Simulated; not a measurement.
(LiCCH)2 ring (C₄H₂Li₂). The state is a triplet with charge 0. Geometry PBE0-D4/def2-SVP, that of the neutral singlet; atoms count from 1.

```xyz
8

Li   -0.8607    0.7648    0.3834
C     1.1388    1.2097   -0.0169
C     1.3737    2.4054    0.1829
Li    0.8612   -0.7659   -0.3768
C    -1.1396   -1.2100    0.0199
C    -1.3740   -2.4050   -0.1853
H     1.6225    3.4416    0.3449
H    -1.6219   -3.4406   -0.3520
```

At PBE0-D4/def2-TZVP a singlet of charge 0 lies 4.96 eV below the triplet at the same geometry.

**Question.** Estimate the Mulliken populations from the PBE0/def2-TZVP orbitals of the program.

**Answer.** 
| atom | charge (e) | spin (α − β) |
| --- | --- | --- |
| Li1 | 0.80 | 0.05 |
| C2 | -0.62 | 0.97 |
| C3 | -0.30 | 0.91 |
| Li4 | 0.75 | 0.11 |
| C5 | -0.53 | -0.02 |
| C6 | -0.47 | 0.04 |
| H7 | 0.20 | -0.06 |
| H8 | 0.16 | 0.00 |
Mulliken values and Mayer orders depend strongly on the basis.

**Question.** Where does the spin sit?

**Answer.** Summed by element: Li 0.16, C 1.90, H -0.06, of 2 unpaired in all. Largest on single atoms: C2 0.97, C3 0.91, Li4 0.11.

**Question.** And the Mayer bond orders between bonded heavy atoms (over 0.3)?

**Answer.** C2–C3 2.15 (1.23 Å); C5–C6 3.21 (1.23 Å).
